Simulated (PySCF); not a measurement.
Compound: [In(CN)H3]-, CH3InN (charge -1).
Structure used (PBE0-D3(BJ)/def2-SVP), in Å, numbered top down from 1:
```xyz
6
CH3InN angstrom
In    -0.0106   -0.0051   -0.7047
C      0.0207    0.0149    1.5359
N      0.0422    0.0193    2.7016
H      1.6879   -0.0042   -1.2012
H     -0.8752    1.4640   -1.1802
H     -0.8650   -1.4891   -1.1513
```

The closed-shell ground state was solved at several levels (PySCF, density fitting, gas phase). Atoms past krypton carry effective core potentials; spin–orbit coupling is left out. The geometry's basis has no diffuse functions, a weakness for an anion. No diffuse functions stand in pcSseg-1 (def2-TZVP on In), which bears on an anion's orbital energies.

```
                           level  basis functions  HOMO (eV)  LUMO (eV)  gap (eV)
 PBE0/pcSseg-1 (def2-TZVP on In)               99      -3.12       4.36      7.48
B3LYP/pcSseg-1 (def2-TZVP on In)               99      -2.93       4.17      7.10
```

What might PBE0/def2-SVPD (96 basis functions) give for the same quantities?

HOMO -3.15 eV, LUMO 3.63 eV, gap 6.78 eV.

Over all these levels, which gives the widest orbital gap and which the narrowest?

PBE0/pcSseg-1 (def2-TZVP on In) has the widest, 7.48 eV, and PBE0/def2-SVPD the narrowest, 6.78 eV. The two share the functional. From the narrowest to the widest the HOMO moves by +0.03 eV and the LUMO by +0.73 eV.

Wall-clock times with 6 atoms in the input: PBE0/pcSseg-1 In:def2-TZVP NMR shielding, 5.5 s; B3LYP/pcSseg-1 In:def2-TZVP NMR shielding, 8 s; TDDFT PBE0/def2-SVPD, 8 s. They ran on one thread (processor not recorded). This isn't a like-for-like benchmark.
